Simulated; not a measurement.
Correlation energies from several functionals, in hartree. Species: La3+ [Xe]; Hs+ [Rn] 5f14 6d5 7s2. Method: non-relativistic Kohn-Sham, PBE, spin-polarised, spherical densities, point nucleus; computed with a radial shooting solver on a logarithmic mesh with Libxc functionals. Every spin shell is full or empty, so the densities are truly spherical. Functionals are evaluated on that one density, not self-consistently.

| functional | La3+ | Hs+ |
|---|---|---|
| PW92 | -5.3514 | -11.620 |
| VWN5 | -5.3741 | -11.665 |
| Chachiyo | -5.2848 | -11.501 |
| PBEsol | -3.3904 | -7.8106 |
| LYP | -2.8131 | -5.9406 |
| P86 | -3.4055 | -7.8576 |
| AM05 | -4.9964 | -11.022 |
| OP (B88) | -2.7422 | -5.8519 |
| TPSS | -3.0036 | -7.0174 |
| revTPSS | -3.0364 | -7.0665 |
| SCAN | -2.9911 | -7.0931 |
| Tao-Mo | -2.9057 | -6.8995 |

Time and hardware: of two timed runs behind this, the shorter took 0.31 s of wall time and the longer 0.52 s, on one thread (processor not recorded).
